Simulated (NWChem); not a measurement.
# CH3NO3Si; SMILES O[Si]1(O)N=CO1

```xyz
9

O      0.0403     1.3588    -1.3012
Si    -0.0688     0.3501    -0.0039
O     -0.0294     1.3550     1.3006
N     -1.1499    -1.0792     0.0286
C     -0.0280    -1.7321     0.0089
O      1.1233    -0.9762    -0.0291
H      0.1831     0.9281    -2.1615
H     -0.3569     0.9638     2.1290
H      0.1127    -2.8336     0.0215
```
Atoms are numbered in this order, from 1.

Program: NWChem. Structure relaxed at the PBE-D3(BJ)/def2-SVP level. Level: PBE/def2-SVP with SMD (1 M gas to 1 M solution), gas-phase geometry. Reactions with the solvent are ignored.

Task: Among these, which solvent gives the lowest value of “solvation free energy (kcal/mol)”?
A) water
B) dichloromethane
C) cyclohexane
D) 1,4-dioxane

Result: A, water. Values: water -12.7; dichloromethane -8.8; 1,4-dioxane -5.1; cyclohexane -4.2
